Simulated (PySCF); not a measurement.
Several orderings of computed values.

Species are written as SMILES; each is one conformer at its optimised geometry, gas phase, non-relativistic unless stated. Electronic properties by PySCF.

The conformers computed, where there is a choice (atom-mapped SMILES and torsion angles):
- `[CH:1]#[C:2][Si@@H:3]([CH:4]=[CH2:5])[CH2:6][GeH3:7]`: C2–Si3–C4–C5 126°, C2–Si3–C6–Ge7 56°
- `[CH2:1]=[CH:2][SiH2:3][C:4]#[C:5][GeH2:6][CH3:7]`: C1–C2–Si3–C4 -1°
- `[SiH3:1][CH2:2][C:3]1=[CH:4][GeH2:5][CH:6]=[CH:7]1`: Si1–C2–C3–C4 98°
- `[CH:1]#[C:2][C@H:3]([GeH3:4])[SiH2:5][CH:6]=[CH2:7]`: C2–C3–Si5–C6 -179°, C3–Si5–C6–C7 113°
- `[CH2:1]=[CH:2][CH2:3][SiH2:4][C:5]#[C:6][GeH3:7]`: C1–C2–C3–Si4 110°, C2–C3–Si4–C5 55°
- `[F:1][CH:2]([F:3])[C@@H:4]1[CH2:5][O:6]1`: F1–C2–C4–C5 -90°
- `[CH3:1][CH:2]([CH3:3])[NH:4][SiH2:5][SiH3:6]`: C1–C2–N4–Si5 -88°, C2–N4–Si5–Si6 -169°

The conformers of `N#C[C@H]1CCCC[SiH2]1` aren't listed.

(1) Rank by vertical ionisation energy, highest first (ΔSCF B3LYP/def2-SVPD at PBE0-D3(BJ)/def2-SVP geometries).
A. `[SiH3]CC1=[CH][GeH2][CH]=C1`
B. `C#C[Si@@H](C=C)[CH2][GeH3]`
C. `C=C[SiH2]C#[C][GeH2][CH3]`
D. `[C@@H]([GeH3])([SiH2]C=C)C#C`

(2) Rank by electronic spatial extent ⟨r²⟩ about the centre of nuclear charge, lowest first (B3LYP/def2-SVPD at PBE0-D3(BJ)/def2-SVP geometries).
A. `C([SiH2]C#[C][GeH2][CH3])=C`
B. `[SiH3]CC1=[CH][GeH2][CH]=C1`
C. `C#C[C@H]([GeH3])[SiH2]C=C`
D. `C=CC[SiH2]C#[C][GeH3]`
E. `C#C[Si@@H](C=C)[CH2][GeH3]`

(3) By how much do the two ends of that ranking differ?

(4) Rank by HOMO–LUMO gap, lowest first (B3LYP/def2-SVPD at PBE0-D3(BJ)/def2-SVP geometries).
A. `C#C[C@H]([GeH3])[SiH2]C=C`
B. `[SiH3]CC1=[CH][GeH2][CH]=C1`
C. `C=C[SiH2]C#[C][GeH2][CH3]`
D. `C=CC[SiH2]C#[C][GeH3]`
E. `N#C[C@H]1CCCC[SiH2]1`

(5) Rank by HOMO energy, highest first (B3LYP/def2-SVPD at PBE0-D3(BJ)/def2-SVP geometries).
A. `[SiH3]CC1=[CH][GeH2][CH]=C1`
B. `C#C[C@H]([GeH3])[SiH2]C=C`
C. `C1C[C@@H]([SiH2]CC1)C#N`
D. `C#C[Si@@H](C=C)[CH2][GeH3]`
E. `C=C[SiH2]C#[C][GeH2][CH3]`

(6) Rank by smallest rotational constant, highest first (PBE0-D3(BJ)/def2-SVP).
A. `[SiH3]CC1=[CH][GeH2][CH]=C1`
B. `[CH3][GeH2][C]#C[SiH2]C=C`
C. `CC(C)N[SiH2][SiH3]`
D. `C=CC[SiH2]C#[C][GeH3]`
E. `FC(F)[C@@H]1CO1`

(7) By how much do the two ends of that ranking differ?

(8) Rank by static isotropic polarisability, lowest first (B3LYP/def2-SVPD at PBE0-D3(BJ)/def2-SVP geometries).
A. `C1(C[SiH3])=[CH][GeH2][CH]=C1`
B. `C#C[C@H]([GeH3])[SiH2]C=C`
C. `N#C[C@H]1CCCC[SiH2]1`
D. `C=CC[SiH2]C#[C][GeH3]`

(9) Give the two extremes of that set as polarisability volumes in Å³.

Results:

(1) B (9.55 eV), C (9.39 eV), D (8.91 eV), A (8.26 eV).

(2) C (1715 bohr²), B (1756 bohr²), E (1836 bohr²), A (2391 bohr²), D (2676 bohr²).

(3) By 961 bohr², between `C=CC[SiH2]C#[C][GeH3]` and `C#C[C@H]([GeH3])[SiH2]C=C`.

(4) B (4.80 eV), A (6.08 eV), D (6.30 eV), C (6.85 eV), E (7.98 eV).

(5) A (-6.37 eV), B (-7.00 eV), E (-7.60 eV), D (-7.71 eV), C (-7.98 eV).

(6) E (2.115 GHz), C (0.824 GHz), A (0.636 GHz), B (0.450 GHz), D (0.381 GHz).

(7) By 1.734 GHz, between `FC(F)[C@@H]1CO1` and `C=CC[SiH2]C#[C][GeH3]`.

(8) C (97.2 au), A (117.6 au), B (120.6 au), D (123.2 au).

(9) `N#C[C@H]1CCCC[SiH2]1`: 14.41 Å³; `C=CC[SiH2]C#[C][GeH3]`: 18.26 Å³.

Wall time of the runs: PBE0-D3(BJ)/def2-SVP geometry optimisation (5 runs, 10 to 19 atoms), 31 s to 2.5 min each; TDDFT B3LYP/def2-SVPD (6 runs, 17 to 19 atoms), 48 s to 9.2 min each. They ran on one thread of various Arm Neoverse and Intel Xeon processors. Each time covers all that its run computed. The hosts were shared with other jobs, which can slow a run.
